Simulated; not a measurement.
`[GeH3][CH]1C=N1` + `N[SiH2]S` → `N[SiH2][S][GeH3]` + `C1=NC1`  (ligand exchange at a Ge–C bond)

Computed with an electronic-structure code on PBE0-D4/def2-TZVP structures; ΔE is electronic, products minus reactants. CCSD(T)/CBS is the MP2 limit (def2-TZVPP, def2-QZVPP) plus CCSD(T) − MP2 in def2-TZVPP, frozen cores. DFT in def2-TZVPP. HSE06 is defined as in plane-wave codes. For Ge outer-core shells are correlated without core-valence functions, which leaves a few kJ/mol of doubt a bond. Scalar relativity is left out up to krypton. One conformer a species, not always the lowest.

`[GeH3][CH]1C=N1`:

Cartesian coordinates in Å:
```
Ge -1.240 -0.436 -0.113
C 0.678 -0.275 0.205
C 1.440 0.917 -0.104
N 1.187 0.875 1.112
H -1.933 -1.074 1.102
H -1.817 0.967 -0.362
H -1.493 -1.324 -1.346
H 1.230 -1.207 0.320
H 1.949 1.557 -0.814
```

`N[SiH2]S`:

Cartesian coordinates in Å:
```
N 0.357 -1.003 0.955
Si 0.307 0.329 -0.108
S -1.687 0.687 -0.831
H 0.354 -0.860 1.951
H -0.014 -1.904 0.702
H 1.142 0.117 -1.317
H 0.820 1.482 0.673
H -1.279 1.152 -2.024
```

`N[SiH2][S][GeH3]`:

Cartesian coordinates in Å:
```
N -1.476 1.235 -1.704
Si -0.725 0.622 -0.298
S 0.289 -1.241 -0.634
Ge 1.479 -1.243 1.243
H -0.920 1.511 -2.498
H -2.365 0.861 -1.997
H 0.283 1.599 0.190
H -1.787 0.427 0.720
H 0.589 -0.803 2.418
H 1.964 -2.683 1.447
H 2.671 -0.283 1.113
```

`C1=NC1`:

```xyz
6

C     0.641    0.196    0.478
N     0.862    0.248   -0.747
C    -0.533   -0.162   -0.280
H     1.163    0.361    1.411
H    -0.804   -1.204   -0.422
H    -1.328    0.561   -0.441
```

**Question.** Is it downhill or uphill in electronic energy at CCSD(T)/CBS, and by how much? (An estimate is asked.)

**Answer.** Computed: Downhill: ΔE = -72.5 kJ/mol.

**Question.** What do these levels give: PBE-D4, revPBE-D4, r2SCANh-D4, HSE06-D4, BHLYP-D4, B2PLYP, PBE-QIDH, revPBE, CAM-B3LYP, HF/def2-SVP, CCSD/def2-SVP, CCSD/CBS(def2)? (Best estimate.)

**Answer.** The calculation gave: PBE-D4 -74.3, revPBE-D4 -73.9, r2SCANh-D4 -77.2, HSE06-D4 -77.9, BHLYP-D4 -79.8, B2PLYP -72.5, PBE-QIDH -77.4, revPBE -71.6, CAM-B3LYP -69.7, HF/def2-SVP -78.1, CCSD/def2-SVP -71.8, CCSD/CBS(def2) -72.6 kJ/mol.

Largest T1 diagnostic among the species: 0.012.

In def2-TZVPP, CCSD(T) changes the Hartree–Fock value by +8.0 kJ/mol (the triples alone add +0.1 kJ/mol) and MP2 changes it by +5.8 kJ/mol. Leaving LDA and LC-ωPBE aside and taking each functional with its dispersion term where it has one, the values, not all of them listed here, spread over 8.4 kJ/mol, from BHLYP-D4 to BLYP-D4.

Wall-clock times of runs on species here (6 to 11 atoms): revPBE-D4/def2-TZVPP single point (4 runs), 0.9 to 8.1 s each; PBE-D4/def2-TZVPP single point (4 runs), 1.1 to 10 s each; PBE0-D4/def2-TZVPP single point (4 runs), 1.1 to 11 s each; r2SCANh-D4/def2-TZVPP single point (4 runs), 2.1 to 14 s each; PBE0-D4/def2-TZVP relaxation (4 runs), 7 s to 3.9 min each; PBE0-D4/def2-TZVP vibrational analysis (4 runs), 30 s to 6.4 min each. They ran on 2 to 4 threads of Arm Neoverse V1 (where recorded). Some hosts were shared, and the program was a development build.
